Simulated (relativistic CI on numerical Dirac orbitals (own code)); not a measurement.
Calculated levels, Pu70+

These numbers are calculated, not measured: Dirac-Coulomb-Breit CI, orbitals from a KLI potential per configuration, model QED (radiative potential, 1s self-energy scaled to tabulated hydrogen-like ionisation energies), unscaled Slater integrals (own radial code, finite nucleus).

Configuration list (outside the closed core [Ne]): 3s2 3p6 3d6, 3s2 3p5 3d7, 3s2 3p4 3d8, 3s 3p6 3d7, 3p6 3d8, 3s 3p5 3d8, 3s2 3p6 3d5 4s, 3s2 3p6 3d5 4p, 3s2 3p4 3d7 4s, 3s2 3p6 3d5 4d, 3s2 3p5 3d6 4s, 3s2 3p6 3d5 4f, 3s2 3p6 3d4 4s2, 3s 3p6 3d6 4s, 3s2 3p6 3d5 5s, 3p6 3d7 4s. Levels of other configurations are missing.

The lowest level is 3s2 3p6 3d6 3F_4, with 43 % of that term; Hund's rules for 3s2 3p6 3d6 give 5D with J = 4, of which the calculation keeps J, while another term leads.

```tsv
No.	Configuration	Term	J	E (10³ cm⁻¹)	%	Landé g	jj configuration (%)
1	3s2 3p6 3d6	3F	4	0.0	43	1.200	3d5/2^2 (99)
2	3s2 3p6 3d6	3P	2	95.4	36	1.215	3d5/2^2 (99)
3	3s2 3p6 3d6	3P	0	322.3	59		3d5/2^2 (98)
4	3s2 3p6 3d6	5D	4	1687.0	47	1.176	3d3/2^3 3d5/2^3 (99)
5	3s2 3p6 3d6	5D	3	1687.6	53	1.292	3d3/2^3 3d5/2^3 (99)
6	3s2 3p6 3d6	5D	1	1745.8	40	1.201	3d3/2^3 3d5/2^3 (99)
7	3s2 3p6 3d6	3H	6	1762.1	63	1.085	3d3/2^3 3d5/2^3 (100)
8	3s2 3p6 3d6	3G	5	1768.2	63	1.118	3d3/2^3 3d5/2^3 (100)
9	3s2 3p6 3d6	3F	2	1857.4	46	0.999	3d3/2^3 3d5/2^3 (99)
10	3s2 3p6 3d6	3D	3	1873.6	35	1.063	3d3/2^3 3d5/2^3 (100)
11	3s2 3p6 3d6	3P	0	1967.3	54		3d3/2^3 3d5/2^3 (98)
12	3s2 3p6 3d6	1G	4	2032.6	50	1.043	3d3/2^3 3d5/2^3 (99)
13	3s2 3p6 3d6	3P	1	2053.0	74	1.273	3d3/2^3 3d5/2^3 (99)
14	3s2 3p6 3d6	3F	3	2055.9	59	1.046	3d3/2^3 3d5/2^3 (100)
15	3s2 3p6 3d6	1D	2	2058.2	30	1.106	3d3/2^3 3d5/2^3 (98)
16	3s2 3p6 3d6	5D	2	3426.3	66	1.403	3d3/2^2 3d5/2^4 (99)
17	3s2 3p6 3d6	5D	0	3454.3	67		3d3/2^2 3d5/2^4 (99)
18	3s2 3p6 3d6	3H	4	3477.8	42	1.097	3d3/2^2 3d5/2^4 (100)
19	3s2 3p6 3d6	5D	3	3514.4	38	1.194	3d3/2^2 3d5/2^4 (99)
20	3s2 3p6 3d6	3H	5	3522.1	63	1.075	3d3/2^2 3d5/2^4 (100)
21	3s2 3p6 3d6	1I	6	3548.4	63	1.041	3d3/2^2 3d5/2^4 (100)
22	3s2 3p6 3d6	3F	3	3610.0	42	0.979	3d3/2^2 3d5/2^4 (100)
23	3s2 3p6 3d6	3D	1	3625.3	51	0.966	3d3/2^2 3d5/2^4 (99)
24	3s2 3p6 3d6	1G	4	3638.4	48	1.026	3d3/2^2 3d5/2^4 (99)
25	3s2 3p6 3d6	3F	2	3663.1	35	1.040	3d3/2^2 3d5/2^4 (99)
26	3s2 3p6 3d6	3F	2	3799.6	63	0.894	3d3/2^2 3d5/2^4 (99)
27	3s2 3p6 3d6	3F	4	3854.7	63	1.145	3d3/2^2 3d5/2^4 (100)
28	3s2 3p6 3d6	1D	2	4041.9	71	1.031	3d3/2^2 3d5/2^4 (99)
29	3s2 3p6 3d6	1S	0	4252.1	76		3d3/2^2 3d5/2^4 (99)
30	3s2 3p6 3d6	3P	1	5235.6	56	1.482	3d3/2 3d5/2^5 (100)
31	3s2 3p5 3d7	5G°	6	5290.5	57	1.232	3p3/2^3 3d5/2^3 (99)
32	3s2 3p6 3d6	1G	4	5356.7	33	1.022	3d3/2 3d5/2^5 (100)
33	3s2 3p5 3d7	3G°	5	5406.2	46	1.209	3p3/2^3 3d5/2^3 (100)
34	3s2 3p5 3d7	3P°	0	5419.2	60		3p3/2^3 3d5/2^3 (99)
35	3s2 3p6 3d6	3P	2	5429.0	26	1.152	3d3/2 3d5/2^5 (99)
36	3s2 3p5 3d7	3D°	3	5431.6	51	1.223	3p3/2^3 3d5/2^3 (99)
37	3s2 3p6 3d6	3F	3	5456.4	35	1.055	3d3/2 3d5/2^5 (99)
38	3s2 3p5 3d7	3P°	2	5589.0	34	1.241	3p3/2^3 3d5/2^3 (99)
39	3s2 3p5 3d7	3F°	4	5594.5	56	1.244	3p3/2^3 3d5/2^3 (99)
40	3s2 3p5 3d7	3P°	2	5729.3	34	1.207	3p3/2^3 3d5/2^3 (99)
41	3s2 3p5 3d7	3F°	4	5793.4	42	1.192	3p3/2^3 3d5/2^3 (99)
42	3s2 3p5 3d7	3D°	3	5808.2	50	1.201	3p3/2^3 3d5/2^3 (99)
43	3s2 3p5 3d7	3D°	3	5935.8	40	1.240	3p3/2^3 3d5/2^3 (99)
44	3s2 3p5 3d7	1P°	1	5949.6	30	1.199	3p3/2^3 3d5/2^3 (99)
45	3s2 3p5 3d7	3P°	1	6090.8	34	1.151	3p3/2^3 3d5/2^3 (97)
```

Energies count from the lowest computed level; ° marks odd parity. Filled j subshells are mostly left out of the jj labels.

The mean weight of the leading LS term, summed over parents, in these 45 levels is 49 %, and that of the leading jj configuration (from the same eigenvectors) 99 %, so the LS labels are nominal.

At this charge energies of transitions that change n are usually good to better than 1 %, and those within a shell (Δn = 0) to a few per cent.

LS names give the leading component of a level, which can be under half, so a name can repeat, a term be missing and a line seem to break the LS rules.

Timing: the run behind this took 2.4 s of wall time on one thread (processor not recorded).
